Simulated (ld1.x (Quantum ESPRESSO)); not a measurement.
astatine, TM: configuration errors across variants

At, norm-conserving Troullier–Martins (Kleinman–Bylander form), made with ld1.x (Quantum ESPRESSO) 7.5 (LDA (PZ), scalar-relativistic). Core [Xe] 4f14 5d10, reference 6s2 6p4 (charge +1). Waves: 6s (bound): rc 1.80 bohr; 6p (bound): rc 2.10 bohr. Local part: all-electron potential smoothed inside 2.00 bohr (lloc = -1). Core correction: none.

All-electron excitation energies from the reference (eV): (1) 6s2 6p5 -10.692; (2) 6s2 6p3 18.962; (3) 6s2 6p2 46.917; (4) 6s1 6p5 13.641; (5) 6s2 6p4.5 -6.327; (6) 6s2 6p5.3 -12.422; (7) 6s1 6p6 2.290; (8) 6s2 6p4 spin -0.511; (9) 6s2 6p5 spin -10.802.

Spin tests fill each open shell by Hund’s rule, majority spin first.

Tests that are not counted but printed errors over 1 eV. “local potential all-electron potential smoothed inside 0.82 bohr (lloc = -1)”: 6s2 6p3 (solver errors, printed error -116 eV); 6s2 6p2 (solver errors, printed error -4.8 eV). “local potential all-electron potential smoothed inside 1.56 bohr (lloc = -1)”: 6s2 6p2 (solver errors, printed error -12.4 eV).

A true bound ghost makes a file unfit for plane-wave use even where its test errors are small: the radial tests pick states by their node count and pass the ghost by. Where a test does run into it, the solver fails or the error is huge.

Errors AE − PS in meV (a dash: test not solved or not reliable):

| change | (1) | (2) | (3) | (4) | (5) | (6) | (7) | (8) | (9) | bound ghosts |
| --- | --- | --- | --- | --- | --- | --- | --- | --- | --- | --- |
| base | +16 | +11 | +101 | +14 | +6.5 | +22 | +21 | +113 | +38 | s, d |
| local potential all-electron potential smoothed inside 0.82 bohr (lloc = -1) | +18 | – | – | +14 | +6.8 | +25 | +21 | +112 | +39 | s, p, d, f |
| local potential all-electron potential smoothed inside 1.16 bohr (lloc = -1) | +11 | +1.3 | +33 | +9.3 | +5.1 | +15 | +21 | +112 | +33 | s, p, d |
| local potential all-electron potential smoothed inside 1.32 bohr (lloc = -1) | +9.7 | -1.2 | +23 | +8.1 | +4.6 | +13 | +21 | +112 | +31 | s, p, d |
| local potential all-electron potential smoothed inside 1.56 bohr (lloc = -1) | -0.7 | -12 | – | +1.7 | +1.8 | -3.7 | +20 | +112 | +20 | s, d, p |
| local potential all-electron potential smoothed inside 1.76 bohr (lloc = -1) | +18 | +10 | +68 | +15 | +6.9 | +25 | +21 | +112 | +39 | s, d |
| local potential all-electron potential smoothed inside 1.90 bohr (lloc = -1) | +13 | +2.5 | +32 | +11 | +5.6 | +19 | +21 | +112 | +35 | s, d |
| local potential all-electron potential smoothed inside 2.12 bohr (lloc = -1) | +14 | +4.3 | +46 | +11 | +5.7 | +19 | +21 | +112 | +35 | d |
| local potential all-electron potential smoothed inside 2.28 bohr (lloc = -1) | +13 | +2.5 | +37 | +10 | +5.4 | +17 | +21 | +112 | +34 | d |
| local potential all-electron potential smoothed inside 2.44 bohr (lloc = -1) | +12 | +1.5 | +32 | +10.0 | +5.2 | +16 | +21 | +112 | +33 | d |

Give the same row for: local potential all-electron potential smoothed inside 0.98 bohr (lloc = -1).

+10, -2.9, +9.0, +7.8, +4.6, –, +21, +111, –; bound ghosts: s, p, d. Not counted: 6s2 6p5.3 (solver errors, printed error -228 eV); 6s2 6p5 (spin-polarised) (solver errors, printed error -246 eV).

Cost: 11 timed runs behind this took 2.3 to 3.4 s of wall time each (median 2.3 s), on one thread (processor not recorded).
